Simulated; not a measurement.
Reactions of BClH$_{4}$SeSi, SMILES `B[Se][SiH2]Cl`.

Calculated with an electronic-structure code (gas phase, PBE0-D4/def2-TZVP geometries, no zero-point term in ΔE). CCSD(T)/CBS is the MP2 limit (def2-TZVPP, def2-QZVPP) plus CCSD(T) − MP2 in def2-TZVPP, frozen cores. This one scheme is used for every species, atoms too. No spin–orbit coupling; open shells (•) take unrestricted orbitals. Spin–orbit coupling would lower the free atoms: a little for B, Cl, Si; clearly for Se. For As, Br, Se outer-core shells are correlated without core-valence functions, so the limit isn't a true one: a few kJ/mol of doubt a bond, and 10 to 20 or more in all where bonds break to atoms. Scalar relativity is left out up to krypton. Each species was taken in one conformer, which may not be the lowest.

(1) Order these by ΔE at CCSD(T)/CBS, lowest first. (Estimate.)
A. `B[Se][SiH2]Cl` + H₂ → `B[SeH]` + `[SiH3]Cl`
B. `B[Se][SiH2]Cl` + `C[SiH2]Br` → `Cl[SiH2]Br` + `B[Se][SiH2]C`
C. `B[Se][SiH2]Cl` + `C=C` → `B[Se]C=C` + `[SiH3]Cl`
D. `B[Se][SiH2]Cl` + `CNBN` → `BNBNC` + `Cl[SiH2][SeH]`
E. `B[Se][SiH2]Cl` + `[AsH3]` → `B[AsH2]` + `Cl[SiH2][SeH]`
F. `B[Se][SiH2]Cl` → B• + Cl• + 4 H• + Se• + Si•
G. `B[Se][SiH2]Cl` + `CN[SiH2]Cl` → `CN([SiH2]Cl)[SiH2]Cl` + `B[SeH]`
H. `B[Se][SiH2]Cl` + `CBN` → `BCBN` + `Cl[SiH2][SeH]`

Largest T1 diagnostic: 0.014, for `B[AsH2]`.

Results:

(1) D (-28.4 kJ/mol), G (-9.7 kJ/mol), B (+2.5 kJ/mol), A (+40.4 kJ/mol), E (+68.9 kJ/mol), H (+77.6 kJ/mol), C (+90.3 kJ/mol), F (+2496.3 kJ/mol).

Wall times of runs on species here (2 to 13 atoms): PBE0-D4/def2-TZVPP single point (18 runs), 0.05 to 3.9 s each on 2 to 4 threads, plus one NVIDIA H100 GPU for one of the runs; PBE0-D4/def2-TZVP vibrational analysis (15 runs), 0.15 s to 2.9 min each on 2 to 4 threads. They ran on various AMD EPYC, Arm Neoverse and Intel Xeon processors (where recorded). Some hosts and some GPUs were shared with other jobs. The program was a development build.
